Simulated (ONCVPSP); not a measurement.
## Building the ONCV potential for berkelium (Bk) (PBE, scalar-relativistic).

- Element: Bk
- Generator: ONCVPSP 4.0.1
- Type: optimised norm-conserving Vanderbilt (ONCV)
- Functional: PBE
- Relativity: scalar-relativistic
- Frozen core: [Xe] 4f14 5d10 5f8
- Valence charge: 11
- Reference configuration: 6s2 6p6 6d1 7s2
- Partial waves: 6s+7s: rc 2.05 bohr, ncon 4, nbas 9, qcut 4.5 1/bohr, 2 projectors; 6p: rc 2.35 bohr, ncon 4, nbas 8, qcut 6.8 1/bohr, 2 projectors, debl 2.4 Ha; 6d: rc 4.00 bohr, ncon 4, nbas 9, qcut 4.1 1/bohr, 2 projectors, debl 1.7 Ha
- Local potential: polynomial inside 1.70 bohr (lpopt 5, dvloc0 4 Ha)
- Core correction: Teter function fitted to the true core (icmod 2), fcfact 0.25

All-electron outer shells of the reference configuration (PBE, scalar-relativistic, ld1.x):

| shell | level (eV) | outermost node (bohr) | outermost maximum (bohr) |
| --- | --- | --- | --- |
| 6s | -58.08 | 0.70 | 1.21 |
| 6p | -26.54 | 0.80 | 1.46 |
| 5f | -7.57 | 0.39 | 0.89 |
| 7s | -4.61 | 1.57 | 3.20 |
| 6d | -1.91 | 0.96 | 2.23 |

Results:

```
Cutoffs needed             : 13 Ha and 37 Ha (the cutoffs (Ha) at which the residual kinetic energy of the hardest occupied pseudo-wave falls to 1 and 0.1 mHa per electron)
Ghost test                 : no bound ghost flagged; no localised positive-energy state flagged
Configuration tests        : 1 of 4 tests not solved or not reliable
rms error of d²Exc/dni dnj : 7.80 mHa without and 4.81 mHa with the model core
```

Generation and tests took about 5.1 s on one core of a shared server CPU.
